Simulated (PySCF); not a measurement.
Ligand exchange on a metal centre used in film growth or etching (Zr Cl-CH3). Gas-phase values, no solvent. One relaxed conformer stands for each flexible species; it need not be the lowest.

Level of theory: PySCF with TPSSh-D3(BJ)/def2-TZVP // BP86-D3(BJ)/def2-SVP. All candidates: neutral, multiplicity 1. 

```yaml
HOMO–LUMO gap: 5.14 eV
LUMO: -1.96 eV
HOMO: -7.11 eV
```

**Question.** Name which member has these values.
A) [Zr(CH3)4]
B) [Zr(Cl)(CH3)3]
C) [Zr(Cl)2(CH3)2]
D) [Zr(Cl)4]

**Answer.** B, [Zr(Cl)(CH3)3]. The others give [Zr(Cl)2(CH3)2]: 5.09 eV, -2.40 eV, -7.49 eV; [Zr(CH3)4]: 5.47 eV, -1.24 eV, -6.71 eV; [Zr(Cl)4]: 5.80 eV, -3.21 eV, -9.01 eV
